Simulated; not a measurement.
The radon ion Rn40+, 46 electrons, occupied as [Kr] 4d10. Calculated with a radial shooting solver on a logarithmic mesh with Libxc functionals: Dirac Kohn-Sham, PBEsol, spin-unpolarised, spherical densities, finite nucleus; Fermi nuclear charge, rms radius 5.6915 fm.

Normalised radial functions P(r) = r R(r) (large component), r in bohr:

```
   r/bohr * 3d5/2, o 4d5/2 (the largest magnitude, 2.6, reaches the edge; | marks zero, & curves that meet)
0.0008561                             &
 0.001106                             &
 0.001429                             &
 0.001845                             &
 0.002384                             &
 0.003079                             &
 0.003977                             &
 0.005138                             &
 0.006637                             &
 0.008573                             &
  0.01107                             &
  0.01431                             o*
  0.01848                             |&
  0.02387                             | o*
  0.03083                             |  o *
  0.03983                             |    o  *
  0.05145                             |      o    *
  0.06646                             |         o       *
  0.08585                             |           o          *
   0.1109                             |           o              *
   0.1433                             |      o                   *
   0.1851                           o |                     *
    0.239                 o           |             *
   0.3088          o                  |      *
   0.3989           o                 | *
   0.5152                 o           *
   0.6656                        o    *
   0.8597                            o*
    1.111                             &
    1.435                             &
    1.853                             &
```

3d5/2: eigenvalue -4530.9 eV, 0 radial nodes, <r> = 0.151 bohr, 90 % of the charge inside 0.233 bohr. 4d5/2: eigenvalue -2001.6 eV, 1 radial node at r = 0.178 bohr, <r> = 0.356 bohr, 90 % of the charge inside 0.519 bohr.

The calculation behind this took 0.12 s of wall time on one thread (processor not recorded).
